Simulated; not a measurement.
C2H5Al, SMILES `C[C][AlH2]` (charge 0, multiplicity 3).

Cartesian coordinates (Å):
```xyz
8

C     -1.4704    -0.0795    -0.1955
C     -0.0222     0.0262    -0.1955
Al     1.8552     0.1003    -0.2154
H     -1.9335     0.6828    -0.8370
H     -1.8823     0.0661     0.8127
H     -1.8209    -1.0592    -0.5487
H      2.5861     1.4710     0.0739
H      2.6881    -1.2078    -0.5205
```
Charge 0, spin multiplicity 3.

Problem. Give the CASSCF energy, the Davidson-corrected energy and the weight of the reference for the program with frozen-core fic-MRCISD+Q@CASSCF(2e,2o)/cc-pVTZ // B3LYP-D3(BJ)/def2-TZVP.

Solution. 
```json
{
 "CASSCF energy": "-320.5055 Ha",
 "corrected_energy": "-320.9263 Ha",
 "weight_of_the_reference": "0.882"
}
```
